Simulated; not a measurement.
Reactions of AsH5OSi (`O[SiH2][AsH2]`).

Program: an electronic-structure code. Geometries: PBE0-D4/def2-TZVP. ΔE: electronic, gas phase. CCSD(T)/CBS is the MP2 limit (def2-TZVPP, def2-QZVPP) plus CCSD(T) − MP2 in def2-TZVPP, frozen cores. This one scheme is used for every species. For As, Ge outer-core shells are correlated without core-valence functions, which leaves a few kJ/mol of doubt a bond. Scalar relativity is left out up to krypton. One conformer a species, not always the lowest.

Order these by ΔE at CCSD(T)/CBS, lowest first. (An estimate is asked.)
A. `O[SiH2][AsH2]` + `C=CC(=C)O` → `C=C[SiH2][AsH2]` + `C=C(O)O`
B. `O[SiH2][AsH2]` + `N[Si](O)(Cl)Cl` → `O[SiH2]N[Si](O)(Cl)Cl` + `[AsH3]`
C. `O[SiH2][AsH2]` + `C#C[SiH2]CO` → `OC[SiH2][AsH2]` + `C#C[SiH2]O`
D. `O[SiH2][AsH2]` + `CS[BH][GeH3]` → `O[SiH2][BH][GeH3]` + `CS[AsH2]`
E. `O[SiH2][AsH2]` + `OCO[SiH2]S` → `O[SiH2]O[SiH2]S` + `OC[AsH2]`
F. `O[SiH2][AsH2]` + H₂O → `O[AsH2]` + `O[SiH3]`
G. `O[SiH2][AsH2]` + `F[B]([AlH2])[SiH3]` → `F[B]([SiH3])[AlH][AsH2]` + `O[SiH3]`
H. `O[SiH2][AsH2]` + `O=[C]([SiH3])[GeH2][F]` → `O=C([SiH3])[AsH2]` + `O[SiH2][GeH2][F]`

E (-113.0 kJ/mol), B (-52.2 kJ/mol), G (-41.6 kJ/mol), C (-7.4 kJ/mol), H (+15.4 kJ/mol), F (+69.2 kJ/mol), A (+123.2 kJ/mol), D (+145.4 kJ/mol).

Largest T1 diagnostic: 0.015, for `O=C([SiH3])[AsH2]`.

Wall times of runs on species here (3 to 12 atoms): PBE0-D4/def2-TZVPP single point (24 runs), 0.2 to 5.5 s each on 2 to 4 threads, plus one NVIDIA H100 GPU for one of the runs; PBE0-D4/def2-TZVP vibrational analysis (15 runs), 0.8 s to 5.7 min each on 2 to 4 threads. They ran on various AMD EPYC, Arm Neoverse and Intel Xeon processors (where recorded). Some hosts and some GPUs were shared, and the program was a development build.
